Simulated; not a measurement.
C2H3CuOS⁺, that is Cu(CO)(SMe) with one electron fewer. Total charge 1; doublet. Geometry r2SCAN-D4/def2-SVP, that of the neutral singlet; atoms count from 1.

```xyz
8

Cu   -1.317    0.486    0.232
C    -2.599    1.196   -0.793
O    -3.399    1.646   -1.473
S     0.183   -0.356    1.482
C     1.558   -0.685    0.307
H     1.265   -1.400   -0.475
H     2.384   -1.125    0.884
H     1.923    0.239   -0.165
```

Q: Estimate the Mulliken populations from the PBE0/def2-TZVP orbitals of the program.

A: 
| atom | charge (e) | spin (α − β) | d electrons |
| --- | --- | --- | --- |
| Cu1 | 0.23 | 0.03 | 9.72 |
| C2 | 0.16 | 0.00 | – |
| O3 | 0.08 | 0.01 | – |
| S4 | 0.26 | 0.94 | – |
| C5 | -0.35 | -0.03 | – |
| H6 | 0.20 | 0.03 | – |
| H7 | 0.21 | 0.00 | – |
| H8 | 0.20 | 0.03 | – |
Mulliken values and Mayer orders depend strongly on the basis.

Q: Where does the spin sit?

A: Summed by element: Cu 0.03, C -0.04, O 0.01, S 0.94, H 0.06, of 1 unpaired in all. Largest on single atoms: S4 0.94, C5 -0.03, H6 0.03.

Q: And the Mayer bond orders between bonded heavy atoms (over 0.3)?

A: Cu1–C2 0.73 (1.79 Å); Cu1–S4 0.98 (2.13 Å); C2–O3 2.48 (1.14 Å); S4–C5 0.97 (1.84 Å).
